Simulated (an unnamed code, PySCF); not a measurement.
(3E)-2-fluoropenta-1,3-diene (C5H7F), SMILES FC(=C)/C=C/C. Atoms are numbered in the order given.

```xyz
13

C     -0.8404     2.2201     0.0000
C     -0.0726     1.1255     0.0000
F      1.2598     1.2586     0.0000
C     -0.5360    -0.2518     0.0000
C      0.2812    -1.3157     0.0000
C     -0.1646    -2.7354     0.0000
H     -1.9257     2.1231     0.0000
H     -0.3921     3.2142     0.0000
H     -1.6225    -0.3852     0.0000
H      1.3610    -1.1299     0.0000
H      0.2248    -3.2713    -0.8821
H     -1.2607    -2.8236     0.0000
H      0.2248    -3.2713     0.8821
```
Charge 0, spin multiplicity 1.

Geometry: PBE0-D3(BJ)/def2-SVP. One conformer was computed; it need not be the lowest.

Two levels are set side by side: PBE-D3(BJ)/def2-SVP (unnamed code) and PBE0-D3(BJ)/def2-SVP (unnamed code). Each level has its own optimised geometry; the coordinates shown are those of the second. Frequencies come from the Hessian of PySCF at each geometry. Differences are taken from unrounded values.

| quantity | PBE0-D3(BJ) |
|---|---|
| mean bond length (Å) | 1.220 |
| bond C1–C2 (Å) | 1.337 |
| bond C2–F3 (Å) | 1.339 |
| bond C2–C4 (Å) | 1.453 |
| bond C4–C5 (Å) | 1.341 |
| bond C5–C6 (Å) | 1.488 |
| bond C1–H7 (Å) | 1.090 |
| bond C1–H8 (Å) | 1.090 |
| bond C4–H9 (Å) | 1.095 |
| bond C5–H10 (Å) | 1.096 |
| bond C6–H11 (Å) | 1.103 |
| bond C6–H12 (Å) | 1.100 |
| bond C6–H13 (Å) | 1.103 |
| highest harmonic wavenumber (cm⁻¹) | 3314 |
| mean harmonic wavenumber (cm⁻¹) | 1410 |
| zero-point energy (kcal/mol) | 66.54 |

Task: What does PBE-D3(BJ) give, and how far is it from PBE0-D3(BJ)? (Estimate from the structure and the level; the computed values follow.)

Result: 
```csv
quantity,PBE-D3(BJ),PBE-D3(BJ) minus PBE0-D3(BJ)
mean bond length (Å),1.229,0.009
bond C1–C2 (Å),1.350,0.013
bond C2–F3 (Å),1.355,0.016
bond C2–C4 (Å),1.456,0.003
bond C4–C5 (Å),1.354,0.013
bond C5–C6 (Å),1.494,0.006
bond C1–H7 (Å),1.098,0.008
bond C1–H8 (Å),1.098,0.008
bond C4–H9 (Å),1.103,0.008
bond C5–H10 (Å),1.104,0.008
bond C6–H11 (Å),1.112,0.009
bond C6–H12 (Å),1.108,0.008
bond C6–H13 (Å),1.112,0.009
highest harmonic wavenumber (cm⁻¹),3221,-92
mean harmonic wavenumber (cm⁻¹),1362,-48
zero-point energy (kcal/mol),64.27,-2.27
```

Exact exchange shortens and stiffens bonds; PBE has none. Differences between two approximate levels are no errors against the true value.
